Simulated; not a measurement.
U XIX, 74 electrons, occupied as [Xe] 4f14 5d6 (the NIST ground configuration). All-electron calculation, Dirac Kohn-Sham, BLYP, spin-unpolarised, spherical densities, finite nucleus; open shells fill j = l - 1/2 first; Fermi nuclear charge, rms radius 5.8571 fm. Program: a radial shooting solver on a logarithmic mesh with Libxc functionals.

X-ray form factor f0, the Fourier transform of the density (f0(0) = 74):

| sin(theta)/lambda (1/angstrom) | f0 (electrons) |
|---|---|
| 0.05 | 73.749 |
| 0.1 | 73.005 |
| 0.15 | 71.800 |
| 0.2 | 70.184 |
| 0.25 | 68.218 |
| 0.3 | 65.974 |
| 0.4 | 60.958 |
| 0.5 | 55.702 |
| 0.6 | 50.645 |
| 0.8 | 42.002 |
| 1 | 35.429 |
| 1.25 | 29.182 |
| 1.5 | 24.286 |
| 2 | 17.715 |

The calculation behind this needed 0.14 s of wall time on one thread (processor not recorded).
